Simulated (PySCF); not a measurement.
Cost against size for one kind of job: PySCF, GIAO PBE0/pcSseg-1 NMR shielding, non-relativistic, gas phase; work: shieldings, ring-centre shieldings, charges and field gradients. Hardware: Arm Neoverse N1, one thread, no GPU, shared host. The host was shared with other jobs, so the times are rough. Peak memory is the resident size of the whole Python process, interpreter and libraries included.

```tsv
species (SMILES)	atoms	electrons	basis functions	SCF cycles	wall time	peak memory
CNB1CB(C)BS1	18	66	193	13	64 s	0.85 GiB
C[Si@@H]1[SiH2]C[Si@@H]1CCl	18	88	202	12	63 s	0.90 GiB
C#CC1=CBS[C@@H](F)CC1	18	80	217	14	89 s	1.0 GiB
B/C1=C/C=C\C=C/BC1=C	20	68	220	15	?	?
B/C1=C/B/C=C\C=C/C1=C	20	68	220	15	92 s	1.1 GiB
CC[C@@H]1C[C@]1(Cl)CO[SiH3]	22	88	232	14	1.7 min	1.0 GiB
C[C@@H]1CCO[SiH2][C@@H](Cl)C1	22	88	232	14	?	?
F[SiH2]N([SiH3])[SiH]1CC=CC1	21	94	234	13	98 s	1.1 GiB
```

Problem. Estimate the withheld figures.

Solution. `B/C1=C/C=C\C=C/BC1=C`: 95 s, 1.1 GiB; `C[C@@H]1CCO[SiH2][C@@H](Cl)C1`: 99 s, 1.1 GiB.
